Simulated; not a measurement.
## Nudged elastic band run: GeH5O

The input (input.yaml):

```yaml
crystal:
  periodic: [false, false, false]
  atoms:
    - { symbol: Ge, position_ang: [-0.051897, -0.026897, -0.079555] }
    - { symbol: H, position_ang: [0.004218, -0.038919, 1.484804] }
    - { symbol: O, position_ang: [1.619766, -0.02752, -0.763262] }
    - { symbol: H, position_ang: [2.081485, -0.857835, -0.560701] }
    - { symbol: H, position_ang: [-0.662737, 1.285398, -0.610304] }
    - { symbol: H, position_ang: [-0.833655, -1.27073, -0.583015] }
    - { symbol: H, position_ang: [0.03742, -0.015596, 3.344134] }
magnetization:
  spin_polarized: true
  initial_magnetization: 1
basis:
  gaussian: { orbitals: def2-TZVP }
hamiltonian:
  xc: pbe
  dispersion: d4
neb:
  order_check: false
  images: 1
  f_tol: 0.03
  max_iterations: 60
  climbing: false
  final_atoms:
    - { symbol: Ge, position_ang: [-0.03008161, -0.02841365, -0.38837194] }
    - { symbol: H, position_ang: [-0.06329218, 0.0109217, 2.87046253] }
    - { symbol: O, position_ang: [1.67099354, -0.02185449, -1.01434277] }
    - { symbol: H, position_ang: [2.07762177, -0.9007829, -0.92342177] }
    - { symbol: H, position_ang: [-0.62760682, 1.27872454, -0.99568614] }
    - { symbol: H, position_ang: [-0.75926504, -1.30743877, -0.94092339] }
    - { symbol: H, position_ang: [-0.07376965, 0.01674458, 3.62438448] }
  initial_path:
    images:
      - { positions_ang: [[-0.051897, -0.026897, -0.079555], [0.004218, -0.038919, 1.484804], [1.619766, -0.02752, -0.763262], [2.081485, -0.857835, -0.560701], [-0.662737, 1.285398, -0.610304], [-0.833655, -1.27073, -0.583015], [0.03742, -0.015596, 3.344134]] }
      - { positions_ang: [[0.00033435, -0.0001584, -0.00039575], [-0.00188775, -3.871e-05, 1.79960287], [1.67016053, 0.0005335, -0.58773485], [1.98712128, -0.95143558, -0.70398036], [-0.72958167, 1.2642874, -0.51758131], [-0.72847388, -1.26531235, -0.51741174], [-0.00307286, 2.512e-05, 2.75960214]] }
      - { positions_ang: [[-0.03008161, -0.02841365, -0.38837194], [-0.06329218, 0.0109217, 2.87046253], [1.67099354, -0.02185449, -1.01434277], [2.07762177, -0.9007829, -0.92342177], [-0.62760682, 1.27872454, -0.99568614], [-0.75926504, -1.30743877, -0.94092339], [-0.07376965, 0.01674458, 3.62438448]] }
```

Run as:

```bash
$ dft run input.yaml --threads 4 --pin off --max-ram 5120MiB --backend cpu --events-out ev --progress --plain --runs-dir out
```

Output, in part (warnings, iteration lines, the closing report on the highest movable image, with atoms numbered from 0):

```
NEB end point (image 0): max|allowed force component| = 1.158e-2 eV/Å (the criterion of neb.relax_end_points is 1.000e-2)
NEB end point (image 2): max|allowed force component| = 4.294e-3 eV/Å (the criterion of neb.relax_end_points is 1.000e-2)
NEB iter   1: max|band force component| = 3.680e0 eV/Å  barrier→ = 0.0000 eV  barrier← = 0.9699 eV  Δτ_max = 0.1986 Å  (86 SCF iters)
NEB iter   2: max|band force component| = 2.525e0 eV/Å  barrier→ = 0.0000 eV  barrier← = 0.9699 eV  Δτ_max = 0.1990 Å  (31 SCF iters)
NEB iter   3: max|band force component| = 1.491e0 eV/Å  barrier→ = 0.0000 eV  barrier← = 0.9699 eV  Δτ_max = 0.1282 Å  (34 SCF iters)
NEB iter   4: max|band force component| = 3.847e-1 eV/Å  barrier→ = 0.0000 eV  barrier← = 0.9699 eV  Δτ_max = 0.0230 Å  (31 SCF iters)
NEB iter   5: max|band force component| = 3.394e-1 eV/Å  barrier→ = 0.0000 eV  barrier← = 0.9699 eV  Δτ_max = 0.0171 Å  (33 SCF iters)
NEB iter   6: max|band force component| = 1.275e-1 eV/Å  barrier→ = 0.0000 eV  barrier← = 0.9699 eV  Δτ_max = 0.0137 Å  (32 SCF iters)
NEB iter   7: max|band force component| = 1.010e-1 eV/Å  barrier→ = 0.0000 eV  barrier← = 0.9699 eV  Δτ_max = 0.0103 Å  (33 SCF iters)
NEB iter   8: max|band force component| = 5.231e-2 eV/Å  barrier→ = 0.0000 eV  barrier← = 0.9699 eV  Δτ_max = 0.0036 Å  (33 SCF iters)
NEB iter   9: max|band force component| = 1.126e-2 eV/Å  barrier→ = 0.0000 eV  barrier← = 0.9699 eV  Δτ_max = 0.0000 Å  (56 SCF iters)
Total energy: -58634.28449996 eV, -2154.7702116281 hartree
Atom 0 at    -0.051897    -0.026897    -0.079555 Å, force    -0.002123    -0.002264     0.000592 eV/Å
Atom 1 at     0.004218    -0.038919     1.484804 Å, force    -0.000779    -0.000536    -0.004753 eV/Å
Atom 2 at     1.619766    -0.027520    -0.763262 Å, force     0.011583    -0.002859    -0.007605 eV/Å
Atom 3 at     2.081485    -0.857835    -0.560701 Å, force    -0.007549     0.006088     0.007360 eV/Å
Atom 4 at    -0.662737     1.285398    -0.610304 Å, force    -0.000250    -0.000139     0.004100 eV/Å
Atom 5 at    -0.833655    -1.270730    -0.583015 Å, force    -0.001582     0.000364     0.002785 eV/Å
Atom 6 at     0.037420    -0.015596     3.344134 Å, force     0.000700    -0.000655    -0.002480 eV/Å
Dipole moment:    -0.092563    -0.242244     0.109513 e Å
```

It converged. The highest image is an end point: on this band no image between the ends rises above it. So few images can step over the top or miss a turn of the path.

Final band (atoms are numbered from 1 in the order of the input):

```tsv
image	path coordinate (Å)	energy (eV)	Ge1–H2 (Å)	H2–H7 (Å)
0	0.00	0.000	1.57	1.86
1	0.92	-0.912	2.53	0.77
2	1.85	-0.970	3.26	0.75
```

Run time: 13 s on 4 threads of Arm Neoverse V1, on a shared host, peak memory 0.19 GiB.
